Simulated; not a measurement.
Harmonic frequencies (cm⁻¹) at PBE0-D4/def2-TZVP from the program: 33, 62, 76, 122, 123, 230, 316, 349, 398, 428, 468, 510, 514, 669, 758, 779, 806, 1573, 1867, 1882, 1902, 1905, 3593, 3684.

Each molecule was computed in one conformer, which needn't be the lowest.

(1) Which molecule is it?
A. `OB[SiH](O)F`
B. `OCO[SiH3]`
C. `C=[N][AlH][NH2]`
D. `[NH2][Al]([AlH2])[GaH2]`

Results:

(1) D.

Wall-clock times of runs on species here: PBE0-D4/def2-TZVP vibrational analysis (4 runs), 2 to 2.6 min each. They ran on 2 to 4 threads of Arm Neoverse V1. Shared hosts; development build.
